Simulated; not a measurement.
Cu(IH)(CF3) (C4H4CuF3N2). Total charge 0; singlet. Geometry PBE-D4/def2-SVP; atoms count from 1.

Cartesian coordinates in Å:
```
Cu -0.223 -1.438 -0.238
C 0.065 0.402 0.071
N 1.226 1.117 -0.031
C 1.062 2.459 0.271
C -0.265 2.614 0.582
N -0.835 1.358 0.451
H 2.107 0.681 -0.305
H 1.880 3.184 0.243
H -0.832 3.502 0.878
H -1.818 1.140 0.615
C -0.525 -3.342 -0.563
F -0.238 -4.155 0.517
F 0.228 -3.865 -1.598
F -1.830 -3.657 -0.893
```

Question: Estimate the Mulliken populations from the PBE0/def2-TZVP orbitals of the program.

Answer: 
```json
{"atom": "Cu1", "charge (e)": "-0.44", "d electrons": "9.78"}
{"atom": "C2", "charge (e)": "0.20", "d electrons": "–"}
{"atom": "N3", "charge (e)": "-0.20", "d electrons": "–"}
{"atom": "C4", "charge (e)": "-0.08", "d electrons": "–"}
{"atom": "C5", "charge (e)": "-0.08", "d electrons": "–"}
{"atom": "N6", "charge (e)": "-0.20", "d electrons": "–"}
{"atom": "H7", "charge (e)": "0.27", "d electrons": "–"}
{"atom": "H8", "charge (e)": "0.18", "d electrons": "–"}
{"atom": "H9", "charge (e)": "0.18", "d electrons": "–"}
{"atom": "H10", "charge (e)": "0.27", "d electrons": "–"}
{"atom": "C11", "charge (e)": "0.55", "d electrons": "–"}
{"atom": "F12", "charge (e)": "-0.21", "d electrons": "–"}
{"atom": "F13", "charge (e)": "-0.21", "d electrons": "–"}
{"atom": "F14", "charge (e)": "-0.21", "d electrons": "–"}
```
Mulliken values depend strongly on the basis.

Question: And the Mayer bond orders between heavy atoms (over 0.3)?

Answer: Cu1–C2 0.68 (1.89 Å); Cu1–C11 0.80 (1.95 Å); C2–N3 1.30 (1.37 Å); C2–N6 1.30 (1.37 Å); N3–C4 1.15 (1.39 Å); C4–C5 1.70 (1.37 Å); C5–N6 1.15 (1.39 Å); C11–F12 1.06 (1.38 Å); C11–F13 1.05 (1.38 Å); C11–F14 1.04 (1.38 Å).
